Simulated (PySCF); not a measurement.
A geometry optimisation, step by step.

Species: Zr(C5H4SH)Cl3, C5H5Cl3SZr (singlet state).
Bonds: Zr1–C2, Zr1–C4, Zr1–C5, Zr1–C6, Zr1–C7, Zr1–Cl13, Zr1–Cl14, Zr1–Cl15, C2–S3, C2–C4, C2–C7, C4–C5, C5–C6, C6–C7. Hydrogens: H8 on S3; H9 on C4; H10 on C5; H11 on C6; H12 on C7.

Computed by this run: PBE0-D3(BJ)/def2-SVP geometry optimisation, gas phase, def2 core potentials past Kr (PySCF); density fitting, grid level 1; the optimiser is geomeTRIC in internal coordinates, started from a GFN2-xTB structure with every atom displaced at random (about 0.03 Å). 7 of its 17 geometries are shown. The frame can shift and turn from step to step; on so coarse a grid that alone can change the energy by a few meV, and forces under 0.02 eV/Å are noise.

Step 0: E = -54915.6172 eV, largest atomic force 8.186 eV/Å
```
atom  x, y, z in Å  |  force x, y, z in eV/Å
Zr1     0.103    0.123   -1.312   -3.772   2.285  -0.643
C2      0.071   -0.923    0.799    5.268  -0.559   1.357
S3      0.557   -2.615    0.729    1.855   0.391  -0.427
C4     -1.151   -0.471    0.594   -8.118  -0.969   0.396
C5     -1.256    0.923    0.596    1.602   1.301   1.212
C6      0.072    1.394    0.829    0.191  -2.346   0.541
C7      0.945    0.229    0.948   -1.994   0.684   0.227
H8      1.920   -2.322    0.366   -1.794  -0.490   0.526
H9     -2.126   -1.109    0.632    1.924   0.881  -0.591
H10    -2.136    1.569    0.654   -0.014  -0.325  -0.492
H11     0.370    2.395    1.035    0.322   1.013  -0.234
H12     1.986    0.230    1.230    0.402  -0.034  -0.167
Cl13    2.070   -0.361   -1.989    4.925  -1.229  -1.345
Cl14   -0.291    2.147   -2.465    0.016   0.171   0.080
Cl15   -1.168   -1.284   -2.602   -0.811  -0.774  -0.439
```

Step 3: E = -54917.1041 eV, largest atomic force 0.459 eV/Å
```
atom  x, y, z in Å  |  force x, y, z in eV/Å
Zr1     0.076    0.154   -1.371    0.084   0.119   0.085
C2      0.070   -0.921    0.853   -0.418  -0.041  -0.183
S3      0.543   -2.613    0.829    0.053   0.014   0.060
C4     -1.264   -0.457    0.626    0.311   0.018   0.105
C5     -1.227    0.965    0.631   -0.079  -0.223   0.072
C6      0.107    1.373    0.838   -0.033  -0.017   0.001
C7      0.907    0.213    0.970    0.241   0.063   0.189
H8      1.846   -2.378    0.547   -0.068  -0.049   0.020
H9     -2.146   -1.086    0.497    0.059   0.039  -0.042
H10    -2.087    1.624    0.514    0.018  -0.003  -0.092
H11     0.460    2.402    0.893    0.014  -0.016  -0.061
H12     1.981    0.184    1.150    0.011   0.031  -0.041
Cl13    2.285   -0.504   -1.929   -0.052   0.046   0.048
Cl14   -0.251    2.228   -2.414    0.008   0.151  -0.083
Cl15   -1.333   -1.262   -2.589   -0.149  -0.132  -0.077
```

Step 5: E = -54917.1271 eV, largest atomic force 0.159 eV/Å
```
atom  x, y, z in Å  |  force x, y, z in eV/Å
Zr1     0.070    0.181   -1.374   -0.079   0.094   0.043
C2      0.073   -0.928    0.848   -0.040   0.017  -0.079
S3      0.515   -2.628    0.860    0.009   0.001   0.050
C4     -1.254   -0.462    0.623    0.102  -0.120   0.015
C5     -1.222    0.953    0.628   -0.028   0.002  -0.049
C6      0.113    1.365    0.836    0.004  -0.014  -0.040
C7      0.918    0.207    0.975   -0.018  -0.024   0.016
H8      1.827   -2.434    0.603   -0.005  -0.001   0.002
H9     -2.125   -1.096    0.464   -0.019   0.021   0.015
H10    -2.079    1.606    0.467    0.015   0.019   0.005
H11     0.468    2.395    0.857    0.012  -0.001   0.015
H12     1.995    0.183    1.133   -0.003   0.006   0.018
Cl13    2.282   -0.465   -1.906    0.010   0.000  -0.018
Cl14   -0.241    2.286   -2.389    0.024  -0.009  -0.005
Cl15   -1.372   -1.239   -2.582    0.015   0.011   0.012
```

Step 8: E = -54917.1283 eV, largest atomic force 0.083 eV/Å
```
atom  x, y, z in Å  |  force x, y, z in eV/Å
Zr1     0.069    0.227   -1.380    0.019   0.035  -0.014
C2      0.068   -0.952    0.823    0.049  -0.037   0.038
S3      0.506   -2.651    0.868    0.000   0.004  -0.010
C4     -1.254   -0.485    0.599   -0.061   0.050  -0.027
C5     -1.223    0.933    0.622    0.011  -0.002   0.009
C6      0.111    1.340    0.849   -0.006  -0.005   0.013
C7      0.912    0.180    0.977   -0.003   0.004  -0.023
H8      1.823   -2.463    0.637   -0.003  -0.004  -0.007
H9     -2.130   -1.108    0.430    0.006  -0.013   0.001
H10    -2.074    1.595    0.464   -0.015  -0.015   0.006
H11     0.470    2.368    0.893   -0.011  -0.002   0.003
H12     1.987    0.154    1.148   -0.003  -0.007   0.004
Cl13    2.279   -0.411   -1.928   -0.010  -0.021   0.003
Cl14   -0.206    2.363   -2.340    0.015   0.013   0.008
Cl15   -1.372   -1.164   -2.618    0.011   0.000  -0.003
```

Step 11: E = -54917.1283 eV, largest atomic force 0.065 eV/Å
```
atom  x, y, z in Å  |  force x, y, z in eV/Å
Zr1     0.079    0.244   -1.378    0.031   0.029   0.008
C2      0.062   -0.962    0.813   -0.063   0.016   0.002
S3      0.496   -2.661    0.847   -0.004  -0.006  -0.012
C4     -1.260   -0.487    0.586    0.031  -0.002  -0.011
C5     -1.226    0.929    0.624    0.000  -0.022   0.012
C6      0.108    1.331    0.862   -0.002   0.001   0.013
C7      0.906    0.167    0.982    0.011   0.009  -0.004
H8      1.814   -2.474    0.621   -0.005  -0.003  -0.008
H9     -2.137   -1.108    0.407    0.007  -0.010  -0.005
H10    -2.076    1.594    0.471   -0.006  -0.011   0.000
H11     0.468    2.357    0.921   -0.004   0.002   0.000
H12     1.979    0.136    1.160   -0.002   0.001   0.001
Cl13    2.287   -0.404   -1.923   -0.010  -0.013   0.003
Cl14   -0.179    2.393   -2.314    0.021   0.018   0.011
Cl15   -1.355   -1.132   -2.637   -0.004  -0.010  -0.010
```

Step 13: E = -54917.1286 eV, largest atomic force 0.033 eV/Å
```
atom  x, y, z in Å  |  force x, y, z in eV/Å
Zr1     0.080    0.244   -1.377    0.014   0.029   0.002
C2      0.061   -0.961    0.813   -0.009   0.006   0.008
S3      0.496   -2.661    0.845   -0.005  -0.010  -0.010
C4     -1.259   -0.487    0.586   -0.008  -0.004  -0.011
C5     -1.226    0.929    0.625    0.001  -0.001   0.009
C6      0.108    1.332    0.863   -0.007  -0.005   0.010
C7      0.906    0.168    0.983    0.001   0.001  -0.007
H8      1.813   -2.474    0.617   -0.002  -0.001  -0.008
H9     -2.136   -1.108    0.406    0.006  -0.007  -0.005
H10    -2.076    1.593    0.472   -0.006  -0.008   0.000
H11     0.467    2.358    0.922   -0.004   0.001   0.000
H12     1.979    0.137    1.161    0.000   0.000   0.001
Cl13    2.286   -0.406   -1.923   -0.004  -0.014   0.004
Cl14   -0.176    2.393   -2.314    0.021   0.011   0.014
Cl15   -1.355   -1.135   -2.634    0.004   0.001  -0.007
```

Step 16: E = -54917.1292 eV, largest atomic force 0.025 eV/Å
```
atom  x, y, z in Å  |  force x, y, z in eV/Å
Zr1     0.083    0.246   -1.376   -0.004   0.016   0.005
C2      0.061   -0.959    0.813    0.017  -0.012   0.000
S3      0.496   -2.659    0.842   -0.005  -0.011  -0.005
C4     -1.260   -0.487    0.584   -0.017   0.002  -0.003
C5     -1.228    0.929    0.626   -0.003  -0.005   0.000
C6      0.105    1.333    0.867   -0.007  -0.005   0.003
C7      0.904    0.171    0.985   -0.005  -0.002   0.000
H8      1.811   -2.472    0.595   -0.001  -0.001  -0.007
H9     -2.134   -1.110    0.402    0.003  -0.004  -0.002
H10    -2.080    1.591    0.473   -0.002  -0.002   0.000
H11     0.462    2.360    0.927   -0.003   0.000   0.000
H12     1.978    0.140    1.165    0.000   0.002   0.002
Cl13    2.284   -0.417   -1.924    0.002  -0.006   0.008
Cl14   -0.160    2.397   -2.311    0.018   0.008   0.015
Cl15   -1.354   -1.139   -2.625    0.006   0.018  -0.016
```

**Question.** Summarise the path.

**Answer.** The energy falls by 34.87 kcal/mol from step 0 to step 16; nine tenths of that is first reached at step 2. It rises by more than 0.2 meV at steps 8 and 9. The largest force goes from 8.186 to 0.025 eV/Å. Among the bonds Zr1–Cl13 changes most, from 2.135 to 2.364 Å; the atoms move by 0.152 Å rms after alignment.

The cost below is that of the whole optimisation. The run took 7.4 min of wall time on an Intel Xeon Platinum 8375C at 2.90 GHz with one thread, no GPU, shared host with 128 logical CPUs at a one-minute load of 15, and the process peaked at 1.1 GiB of memory.
